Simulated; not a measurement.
Results of a calculation; reference values are marked as such.
Coulomb parameter of the 5f shell of neutral fermium in the model configuration [Rn] 5f10 7s2 7p2, as a second difference U = [E(n + 0.5) + E(n - 0.5) - 2 E(n)] / (0.5)^2 with all orbitals relaxed. "Bare": the charge of the atom changes with n. "Screened": the 7p shell takes up the change at fixed total charge, which measures U(5f,5f) + U(7p,7p) - 2 U(5f,7p). Code: a radial shooting solver on a logarithmic mesh with Libxc functionals. Model: scalar-relativistic Kohn-Sham, LDA (Slater exchange, Perdew-Wang correlation), spin-unpolarised, spherical densities, finite nucleus; Fermi nuclear charge, rms radius 5.89 fm (estimated from 0.836 A^(1/3) + 0.57 fm).

case	configuration	E - E(n) (eV)
start	[Rn] 5f10 7s2 7p2	0.000
bare +0.5	[Rn] 5f10.5 7s2 7p2	-8.646
bare -0.5	[Rn] 5f9.5 7s2 7p2	11.884
screened +0.5	[Rn] 5f10.5 7s2 7p1.5	-7.885
screened -0.5	[Rn] 5f9.5 7s2 7p2.5	9.644

U(bare) = 12.951 eV, U(screened by 7p) = 7.037 eV, against the Slater integral F0(5f,5f) = 23.936 eV with frozen orbitals. The step up makes a negative ion, whose loosely bound charge lowers the bare value.

Run times: 5 timed runs behind this took 0.19 to 0.21 s of wall time each (median 0.2 s), on one thread (processor not recorded).
